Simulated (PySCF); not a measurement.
In(Cl)2(OH)(OH2) (Cl2H3InO2), SMILES O.[OH][In]([Cl])[Cl] (of its parts, which are bonded in the computed structure), neutral, multiplicity 1. Atoms are numbered in the order given.

```xyz
8

In    -0.0344    -0.0206    -0.1545
Cl     1.5693     1.6337     0.3329
Cl     0.4297    -2.2954     0.2144
O     -1.5670     0.5110    -1.3860
H     -1.7963    -0.1291    -2.0730
O     -1.7617     0.7289     1.1893
H     -2.2558     0.8615     0.3423
H     -1.6175     1.6076     1.5738
```
Charge 0, spin multiplicity 1.

Coordinates come from a B3LYP-D3(BJ)/def2-SVP optimisation. The structure was generated by enumeration; whether it is a known compound was not checked. The def2 effective core potentials stand for the cores of In; spin–orbit coupling is left out. Other conformers were not sampled.

The numbers are results of PySCF with PBE/def2-TZVP, not measurements.

ESP charges are fitted to the potential on shells at 1.4 to 2.0 van der Waals radii. Atomic charges (e):

```json
[
 {"atom": "In1", "Löwdin": "-0.28", "ESP fit": "0.68"},
 {"atom": "Cl2", "Löwdin": "0.07", "ESP fit": "-0.28"},
 {"atom": "Cl3", "Löwdin": "0.09", "ESP fit": "-0.27"},
 {"atom": "O4", "Löwdin": "-0.33", "ESP fit": "[?]"},
 {"atom": "H5", "Löwdin": "0.16", "ESP fit": "[?]"},
 {"atom": "O6", "Löwdin": "-0.10", "ESP fit": "[?]"},
 {"atom": "H7", "Löwdin": "0.19", "ESP fit": "0.37"},
 {"atom": "H8", "Löwdin": "0.19", "ESP fit": "0.41"}
]
```

**Question.** Fill in the missing entries. (An estimate is asked for; the answer gives what the named calculation found.)

**Answer.** 
- O4, ESP fit: -0.73
- H5, ESP fit: 0.40
- O6, ESP fit: -0.60
